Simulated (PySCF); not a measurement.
Electron correlation in Po (polonium, neutral)

[Xe] 4f14 5d10 6s2 6p4, high-spin 3P determinant. All numbers are calculated (PySCF 2.14, scalar relativity through the core potential, in aug-cc-pVTZ-PP with ECP60MDF (6s5p4d2f, 55 functions)). Frozen: 5s2 5p6 5d10; 6 electrons correlated.

MP2 pair energies summed by pair of shells (mhartree):

```csv
pair,energy,share (%)
6p-6p,-35.12,47.1
6s-6p,-33.20,44.6
6s-6s,-6.19,8.3
```

Total MP2 correlation energy: -74.50 mhartree.

Same-spin part -17.40 and opposite-spin part -57.10 mhartree; SCS-MP2 scales them by 1/3 and 6/5 to -74.32 mhartree.

Spin-orbit coupling is strong in this species, so the high-spin LS determinant is a model state.
